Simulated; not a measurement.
CoO (SMILES [O]=[Co]), quartet (typed; the unrestricted solution is spin-contaminated), at a GFN2-xTB geometry (such geometries of metal compounds can be far from the true shape); B3LYP/def2-SVP.

This input is right and runs as meant.

Input for the program:
Input:
```yaml
crystal:
  periodic: [false, false, false]
  atoms:
    - {symbol: Co, position_ang: [-0.00000000, -0.00000000, -0.35224532]}
    - {symbol: O, position_ang: [0.00000000, 0.00000000, 1.18882794]}
basis:
  gaussian:
    orbitals: def2-SVP
hamiltonian:
  xc: b3lyp
magnetization: {spin_polarized: true, initial_magnetization: 3}
```

It converges to -1457.69954 Eh.

Edit:
```diff
   xc: b3lyp
-magnetization: {spin_polarized: true, initial_magnetization: 3}
+magnetization: {spin_polarized: true, initial_magnetization: 4}
```

### Question
What does the program do after this edit?

### Answer
initial_magnetization was given the multiplicity, not the unpaired electrons. The program stops before any SCF cycle: `Error: a molecule whose nuclei and cores have a total charge of 35 cannot have a net charge of 0 together with 4 unpaired electrons`.

Edit:
```diff
   xc: b3lyp
-magnetization: {spin_polarized: true, initial_magnetization: 3}
+magnetization: {spin_polarized: true, initial_magnetization: 5}
```

### Question
What happens when this is run?

### Answer
5 unpaired electrons were typed, another state of the same parity. The run ends without an error, but with the wrong result: -1457.66585 Eh against -1457.69954 Eh for the correct input (21.14 kcal/mol). Signs: <S^2> 8.76 in place of 3.86.

Edit:
```diff
 magnetization: {spin_polarized: true, initial_magnetization: 3}
+scf:
+  occupations: {method: fixed}
```

### Question
Predict the outcome of the edited job.

### Answer
A plane-wave key was typed in a Gaussian-basis run. The program stops before any SCF cycle: `Error: invalid value for 'basis.gaussian': such a run doesn't read scf.occupations; remove what it names`.

Edit:
Input:
```diff
   atoms:
-    - {symbol: Co, position_ang: [-0.00000000, -0.00000000, -0.35224532]}
-    - {symbol: O, position_ang: [0.00000000, 0.00000000, 1.18882794]}
+    - {symbol: Co, position_ang: [-0.00000000, -0.00000000, -0.66564718]}
+    - {symbol: O, position_ang: [0.00000000, 0.00000000, 2.24655922]}
 basis:
```

### Question
What happens when this is run?

### Answer
Coordinates in bohr were typed under position_ang. The run ends without an error, but with the wrong result: -1457.56551 Eh against -1457.69954 Eh for the correct input (84.1 kcal/mol). Signs: <S^2> 4.76 in place of 3.86.
